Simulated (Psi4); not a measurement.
**MP2, SCS-MP2 and SOS-MP2 from spin components**

System: C₂H₆N, charge -1, singlet, at a GFN2-xTB geometry (a gas-phase anion, which may not be bound at this level). Level: MP2/6-311G** (Psi4). Sums are taken with unrounded values, so a last digit can differ.

Psi4 was given this input:
```
memory 2 GB

molecule {
-1 1
C     1.34206891   -0.30342750   -0.00661096
C     0.14876589    0.55092354   -0.00453656
N    -1.30721820   -0.07433856    0.00884616
H     1.32777328   -0.97632740    0.89192972
H     1.31633528   -0.98796197   -0.89606266
H     0.10851373    1.19267402   -0.89918986
H     0.11990906    1.20426517    0.88213160
H    -1.32833243   -0.69336521    0.82186557
H    -1.33868028   -0.70389088   -0.79571234
}

set {
  basis 6-311g**
  freeze_core true
}

energy('mp2')
print_variables()
```

It gave an SCF energy of -133.587404 Eh, a same-spin correlation energy of -0.120628 Eh and an opposite-spin one of -0.388545 Eh.

Task: Work out the MP2, SCS-MP2 (6/5 and 1/3) and SOS-MP2 (1.3 and 0) correlation and total energies.

Result: MP2: -0.388545 + (-0.120628) = -0.509173 Eh, total -134.096577 Eh, as the program printed. SCS-MP2: 1.2 × (-0.388545) + (-0.120628)/3 = -0.506463 Eh, total -134.093867 Eh. SOS-MP2: 1.3 × (-0.388545) = -0.505109 Eh, total -134.092512 Eh. Opposite spins carry 76 % of the MP2 correlation; same-spin pairs are already kept apart by exchange.
